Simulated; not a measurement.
`C[CH2][ZnH]` + `B[SiH2]O` → `B[SiH2]OCC` + `[ZnH2]`  (substitution at a C–Zn bond)

Computed with an electronic-structure code on PBE0-D4/def2-TZVP structures; ΔE is electronic, products minus reactants. CCSD(T)/CBS adds triple-zeta CCSD(T) − MP2 to the extrapolated MP2 energy (def2 sets, frozen cores). Functionals use def2-TZVPP. Scalar relativity is left out up to krypton. One conformer a species, not always the lowest.

`C[CH2][ZnH]`:

```xyz
9

C    -0.782   -0.584   -0.587
C     0.528    0.156   -0.317
Zn    0.736    0.863    1.494
H    -0.907   -1.449    0.069
H    -0.837   -0.955   -1.617
H    -1.654    0.058   -0.435
H     0.637    0.992   -1.017
H     1.379   -0.505   -0.517
H     0.901    1.423    2.927
```

`B[SiH2]O`:

Z-matrix (Å, degrees):
```
Si
O 1 1.655
B 1 2.005 2 116.3
H 1 1.500 2 111.2 3 -120.2
H 1 1.486 2 105.1 3 123.8
H 2 0.958 1 117.3 3 44.7
H 3 1.197 1 119.0 2 169.2
H 3 1.197 1 124.0 2 -13.6
```

`B[SiH2]OCC`:

```xyz
14

B    -1.606    0.277    2.101
Si    0.171    0.914    1.423
O     0.825    0.043    0.184
C     0.171   -0.100   -1.060
C     0.944   -1.064   -1.925
H    -2.266   -0.572    1.574
H    -2.061    0.784    3.086
H     1.189    0.887    2.506
H    -0.031    2.341    1.004
H     0.098    0.879   -1.555
H    -0.854   -0.466   -0.909
H     1.961   -0.700   -2.087
H     0.457   -1.180   -2.896
H     1.003   -2.044   -1.446
```

`[ZnH2]`:

Z-matrix (Å, degrees):
```
Zn
H 1 1.544
H 1 1.544 2 180.0
```

```
           level  ΔE (kcal/mol)
       CAM-B3LYP            9.9
         LC-ωPBE           11.7
CCSD(T)/def2-SVP            8.7
  MP2/def2-TZVPP           13.9
```

(1) What does CCSD(T)/CBS give? (An estimate is asked.)

Largest T1 diagnostic among the species: 0.016.

## Answers

(1) Computed: +12.6 kcal/mol. The listed levels differ from it by -2.7, -0.9, -3.9, 1.3 kcal/mol.

At CCSD(T), def2-SVP lies −3.9 kcal/mol from the extrapolated value and def2-TZVPP −1.2 kcal/mol. In def2-TZVPP, CCSD(T) changes the Hartree–Fock value by +5.0 kcal/mol (the triples alone add +0.4 kcal/mol) and MP2 by +7.4 kcal/mol. Leaving LDA and LC-ωPBE aside and taking each functional with its dispersion term where it has one, the values, not all of them listed here, spread over 3.8 kcal/mol, from B97M-V to PBE-QIDH. LDA lies −1.6 kcal/mol from PBE without D4.

Wall-clock times of runs on species here (3 to 14 atoms): LC-wPBE/def2-TZVPP single point (4 runs), 1.6 to 3.5 s each; PBE0-D4/def2-TZVPP single point (4 runs), 0.75 to 3.7 s each; CCSD(T)/def2-SVP single point (2 runs), 1.2 to 9 s each; PBE0-D4/def2-TZVP relaxation (4 runs), 3.4 to 59 s each; PBE0-D4/def2-TZVP vibrational analysis (4 runs), 9 s to 3.8 min each; CCSD(T)/def2-TZVPP single point (2 runs), 22 s to 5.1 min each. They ran on 2 to 4 threads of Arm Neoverse V2 (where recorded). Some hosts were shared, so the times are rough. The program was a development build.
